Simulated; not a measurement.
All-electron atom: Te IV in [Kr] 4d9.5 5s2 5p1 4f0.5 (fractional occupations, a model configuration). Method: Dirac Kohn-Sham, LDA (Slater exchange, Perdew-Wang correlation), spin-unpolarised, spherical densities, finite nucleus; open shells fill j = l - 1/2 first; Fermi nuclear charge, rms radius 4.7423 fm; computed with a radial shooting solver on a logarithmic mesh with Libxc functionals.

Normalised radial functions P(r) = r R(r) (large component), r in bohr:

| r | 4p1/2 | 4p3/2 | 5p3/2 |
|---|---|---|---|
| 0.002326 | 0.0091 | 0.0041 | 0.0015 |
| 0.002708 | 0.0112 | 0.0054 | 0.0020 |
| 0.003128 | 0.0138 | 0.0071 | 0.0026 |
| 0.003612 | 0.0170 | 0.0093 | 0.0034 |
| 0.004205 | 0.0212 | 0.0123 | 0.0045 |
| 0.004856 | 0.0263 | 0.0161 | 0.0059 |
| 0.005608 | 0.0326 | 0.0209 | 0.0077 |
| 0.006529 | 0.0410 | 0.0276 | 0.0101 |
| 0.00754 | 0.0509 | 0.0356 | 0.0131 |
| 0.008708 | 0.0632 | 0.0458 | 0.0169 |
| 0.01014 | 0.0792 | 0.0595 | 0.0219 |
| 0.01171 | 0.0978 | 0.0757 | 0.0278 |
| 0.01363 | 0.1218 | 0.0969 | 0.0357 |
| 0.01574 | 0.1490 | 0.1216 | 0.0447 |
| 0.01818 | 0.1809 | 0.1511 | 0.0556 |
| 0.02116 | 0.2200 | 0.1880 | 0.0691 |
| 0.02444 | 0.2619 | 0.2283 | 0.0839 |
| 0.02823 | 0.3074 | 0.2731 | 0.1004 |
| 0.03286 | 0.3574 | 0.3239 | 0.1190 |
| 0.03795 | 0.4036 | 0.3724 | 0.1368 |
| 0.04383 | 0.4440 | 0.4175 | 0.1532 |
| 0.05102 | 0.4738 | 0.4548 | 0.1668 |
| 0.05892 | 0.4819 | 0.4731 | 0.1732 |
| 0.0686 | 0.4599 | 0.4646 | 0.1696 |
| 0.07922 | 0.4015 | 0.4212 | 0.1532 |
| 0.09149 | 0.3003 | 0.3359 | 0.1212 |
| 0.1065 | 0.1451 | 0.1967 | 0.0693 |
| 0.123 | -0.0415 | 0.0218 | 0.0043 |
| 0.1421 | -0.2512 | -0.1823 | -0.0709 |
| 0.1654 | -0.4685 | -0.4033 | -0.1516 |
| 0.191 | -0.6340 | -0.5829 | -0.2156 |
| 0.2223 | -0.7224 | -0.6975 | -0.2535 |
| 0.2568 | -0.6893 | -0.6973 | -0.2470 |
| 0.2966 | -0.5241 | -0.5680 | -0.1908 |
| 0.3452 | -0.2141 | -0.2919 | -0.0793 |
| 0.3987 | 0.1706 | 0.0716 | 0.0613 |
| 0.4605 | 0.5813 | 0.4771 | 0.2095 |
| 0.5361 | 0.9622 | 0.8714 | 0.3371 |
| 0.6191 | 1.2043 | 1.1411 | 0.3957 |
| 0.715 | 1.2918 | 1.2639 | 0.3704 |
| 0.8323 | 1.2180 | 1.2261 | 0.2470 |
| 0.9613 | 1.0297 | 1.0630 | 0.0544 |
| 1.119 | 0.7700 | 0.8164 | -0.1933 |
| 1.292 | 0.5247 | 0.5713 | -0.4281 |
| 1.493 | 0.3202 | 0.3588 | -0.6232 |
| 1.738 | 0.1671 | 0.1935 | -0.7520 |
| 2.007 | 0.0788 | 0.0945 | -0.7844 |
| 2.318 | 0.0320 | 0.0400 | -0.7315 |
| 2.698 | 0.0103 | 0.0135 | -0.6048 |
| 3.116 | 0.0029 | 0.0040 | -0.4509 |
| 3.598 | 0.0006 | 0.0009 | -0.2987 |
| 4.189 | 0.0001 | 0.0002 | -0.1680 |
| 4.838 | 0.0000 | 0.0000 | -0.0839 |
| 5.632 | 0.0000 | 0.0000 | -0.0337 |
| 6.505 | 0.0000 | 0.0000 | -0.0117 |
| 7.512 | 0.0000 | 0.0000 | -0.0033 |
| 8.745 | 0.0000 | 0.0000 | -0.0007 |
| 10.1 | 0.0000 | 0.0000 | -0.0001 |

4p1/2: eigenvalue -156.20 eV, 2 radial nodes at r = 0.119, 0.375 bohr, <r> = 0.798 bohr, 90 % of the charge inside 1.17 bohr. 4p3/2: eigenvalue -146.30 eV, 2 radial nodes at r = 0.125, 0.388 bohr, <r> = 0.826 bohr, 90 % of the charge inside 1.21 bohr. 5p3/2 (empty): eigenvalue -33.013 eV, 3 radial nodes at r = 0.124, 0.375, 0.995 bohr, <r> = 2.20 bohr, 90 % of the charge inside 3.18 bohr.

Timing: the run behind this took 0.13 s (wall time) on one thread (processor not recorded).
